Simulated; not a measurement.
Db13+, 92 electrons, occupied as [Rn] 5f6. All-electron calculation, scalar-relativistic Kohn-Sham, LB94 model potential, spin-polarised, spherical densities, finite nucleus; open shells are filled with parallel spins first (spin-orbit coupling, left out, can overturn this in heavy ions); Fermi nuclear charge, rms radius 5.96 fm (estimated from 0.836 A^(1/3) + 0.57 fm). Program: a radial shooting solver on a logarithmic mesh with Libxc functionals.

Radial electron density D(r) = 4 pi r^2 rho(r):

```
   r/bohr * D(r) (the largest magnitude, 215, reaches the edge; | marks zero)
 0.001133 |            *
 0.001511 |                 *
 0.002015 |                      *
 0.002688 |                            *
 0.003585 |                                  *
 0.004781 |                                      *
 0.006377 |                                        *
 0.008505 |                                      *
  0.01134 |                                   *
  0.01513 |                                  *
  0.02018 |                                        *
  0.02691 |                                                  *
   0.0359 |                                                      *
  0.04826 |                                               *
  0.06437 |                                           *
  0.08585 |                                                   *
   0.1145 |                                                  *
   0.1527 |                                    *
   0.2037 |                                      *
   0.2717 |                                     *
   0.3624 |                    *
   0.4833 |              *
   0.6446 |            *
   0.8597 |      *
    1.147 |   *
    1.529 |*
     2.04 *
    2.721 *
```

D(r) has 4 maxima, at r = 0.00633, 0.0345, 0.0992, 0.237 bohr, and minima at 0.0137, 0.0614, 0.171 bohr, inside which lie 1.79, 10.67, 30.27 electrons.

The calculation behind this took 0.48 s on one thread (processor not recorded).
